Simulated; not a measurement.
Reactions of C₃H₈SSi, SMILES `CC[Si]SC`.

Isolated molecules relaxed with PBE0-D4/def2-TZVP; ΔE leaves out vibrations. CCSD(T)/CBS is the MP2 limit (def2-TZVPP, def2-QZVPP) plus CCSD(T) − MP2 in def2-TZVPP, frozen cores. This one scheme is used for every species. Scalar relativity is left out up to krypton. One conformer a species, not always the lowest.

Task: Order these by ΔE at CCSD(T)/CBS, lowest first. (Estimate.)
A. `CC[Si]SC` + HCl → `CC[Si]Cl` + CH₃SH
B. `CC[Si]SC` + `[SH][Zn][Cl]` → `CS[Si]S` + `C[CH2][Zn][Cl]`
C. `CC[Si]SC` + silanol → `CS[Si]O[SiH3]` + ethane
D. `CC[Si]SC` + H₂ → `C[Si]SC` + CH₄
E. `CC[Si]SC` → `C=CSC[SiH3]`
F. `CC[Si]SC` + `CB([SiH3])Cl` → `CS[Si]Cl` + `CCB(C)[SiH3]`
G. `CC[Si]SC` + H₂S → `CS[Si]S` + ethane

Result: C (-37.3 kcal/mol), G (-28.7 kcal/mol), D (-21.9 kcal/mol), F (-9.9 kcal/mol), A (-5.7 kcal/mol), B (-1.1 kcal/mol), E (+14.0 kcal/mol).

Largest T1 diagnostic: 0.015, for `CS[Si]S`.

Wall-clock times of runs on species here: MP2/def2-QZVPP single point (7 runs), 4.3 to 53 s each. They ran on 2 to 4 threads of various Arm Neoverse and Intel Xeon processors (where recorded). Some shared hosts; development build.
